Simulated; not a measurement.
`O=CBO[SiH3]` + H–F → `O=CBF` + silanol at 298.15 K and 1 bar (ligand exchange at a B–O bond).

Program: an electronic-structure code. Geometries: PBE0-D4/def2-TZVP. ΔE: electronic, gas phase. CCSD(T)/CBS adds triple-zeta CCSD(T) − MP2 to the extrapolated MP2 energy (def2 sets, frozen cores). This one scheme is used for every species. Each species was taken in one conformer, which may not be the lowest.

```
      species  CCSD(T)/CBS energy (Eh)  H − E (kJ/mol)  S (J/(mol·K))
`O=CBO[SiH3]`               -505.32779           182.7          331.7
          H–F               -100.39570            33.5          173.6
      `O=CBF`               -239.02821           102.0          292.5
    `O[SiH3]`               -366.69042           113.6          257.8
```

H − E and S are ideal-gas, rigid-rotor, harmonic terms from PBE0-D4/def2-TZVP, for one conformer and one mirror image of each species. 1 Eh = 2625.50 kJ/mol, R = 8.31446 J/(mol·K).

**Question.** By hand: ΔE, ΔH, ΔS and ΔG.

**Answer.** ΔE = (-239.02821) + (-366.69042) − (-505.32779) − (-100.39570) = 0.00486 Eh = 12.8 kJ/mol. Δ(H − E) = 102.0 + 113.6 − 182.7 − 33.5 = -0.6, so ΔH = 12.2 kJ/mol. ΔS = 292.5 + 257.8 − 331.7 − 173.6 = 45.0 J/(mol·K). ΔG = 12.2 − 298.15 × (45.0)/1000 = -1.2 kJ/mol.

**Question.** By hand: the equilibrium constant, and the temperature at which ΔG would vanish if ΔH and ΔS stayed fixed.

**Answer.** log₁₀ K = −ΔG/(RT ln 10) = 0.2. ΔG = 0 at ΔH/ΔS = 271 K.

TΔS isn't small against ΔH here. The sign of ΔG lies within the doubt. A doubt of 5 kJ/mol in ΔE shifts log₁₀ K by 0.9 here. Other conformers and mirror images would add mixing entropy, several J/(mol·K) or more a flexible species. Modes under 60 cm⁻¹, often nearly free rotors, make the harmonic entropy too high. These are equilibria of isolated gas molecules and say nothing of rates. Largest T1 diagnostic: 0.015 (customary marks: 0.02 for closed shells, 0.045 for open ones).

Wall-clock times of runs on species here (2 to 10 atoms): PBE0-D4/def2-TZVP relaxation (4 runs), 0.76 to 74 s each; PBE0-D4/def2-TZVP vibrational analysis (4 runs), 1.2 s to 1.9 min each. They ran on 2 to 4 threads of Intel Xeon Platinum 8488C (where recorded). Some hosts were shared, and the program was a development build.
